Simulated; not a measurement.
Reactions of `Cc1ccccc1-c1ccccc1`.

Gas-phase electronic energies from the program, PBE0-D4/def2-TZVP geometries. CCSD(T)/CBS is the MP2 limit (def2-TZVPP, def2-QZVPP) plus CCSD(T) − MP2 in def2-TZVPP, frozen cores. This one scheme is used for every species, atoms too. For atomizations the MP2-based limit and the directly extrapolated one differ by several kJ/mol either way, and by 10 to 25 for some Ge, Se and Sn compounds, so smaller differences from it don't rank the levels. DFT in def2-TZVPP. No spin–orbit coupling; open shells (•) take unrestricted orbitals. Spin–orbit coupling would lower the free atoms: a little for C. Elements past krypton have def2 core potentials. For Te outer-core shells are correlated without core-valence functions, so the limit isn't a true one: a few kJ/mol of doubt a bond, and 10 to 20 or more in all where bonds break to atoms. One conformer a species, not always the lowest.

```tsv
reaction	ωB97X-V (kJ/mol)	CCSD/CBS(def2) (kJ/mol)	MP2/CBS(def2) (kJ/mol)
`Cc1ccccc1-c1ccccc1` → `Cc1ccc(-c2ccccc2)cc1`	-5	-6	-3
`Cc1ccccc1-c1ccccc1` + NH₃ → `Cc1ccccc1N` + `c1ccccc1`	18	24	40
`Cc1ccccc1-c1ccccc1` → `[CH2]` (triplet) + `c1ccc(-c2ccccc2)cc1`	450	427	457
`Cc1ccccc1-c1ccccc1` + `CNN` → `CN(N)c1ccccc1` + `Cc1ccccc1`	5	13	20
`Cc1ccccc1-c1ccccc1` → 13 C• + 12 H•	12192	11924	12514
`Cc1ccccc1-c1ccccc1` + `CC(N)=O` → `CNC(C)=O` + `c1ccc(-c2ccccc2)cc1`	24	25	32
`Cc1ccccc1-c1ccccc1` + `N[SiH2][TeH]` → `C[Te][SiH2]N` + `c1ccc(-c2ccccc2)cc1`	3	-3	-3
`Cc1ccccc1-c1ccccc1` + H₂O → `Cc1ccccc1O` + `c1ccccc1`	29	40	62
`Cc1ccccc1-c1ccccc1` + H₂ → `c1ccccc1` + `Cc1ccccc1`	-42	-47	-20
`Cc1ccccc1-c1ccccc1` + H₂ → `c1ccc(-c2ccccc2)cc1` + CH₄	-65	-69	-56
```

(1) Give the CCSD(T)/CBS values in the same order. (Best estimate.)

Largest T1 diagnostic: 0.014, for `CC(N)=O`.

## Answers

(1) The calculation gave: -5, 29, 440, 14, 12156, 26, -3, 45, -37, -64 kJ/mol.

Wall-clock times of runs on species here (2 to 25 atoms): PBE0-D4/def2-TZVPP single point (18 runs), 0.05 to 9.5 s each on 2 to 4 threads, plus one NVIDIA H100 GPU for 7 of the runs; PBE0-D4/def2-TZVP vibrational analysis (11 runs), 0.15 s to 3.3 min each on 2 to 4 threads, plus one NVIDIA H100 GPU for 2 of the runs. They ran on various AMD EPYC and Arm Neoverse processors (where recorded). Some hosts and some GPUs were shared, so the times are rough. The program was a development build.
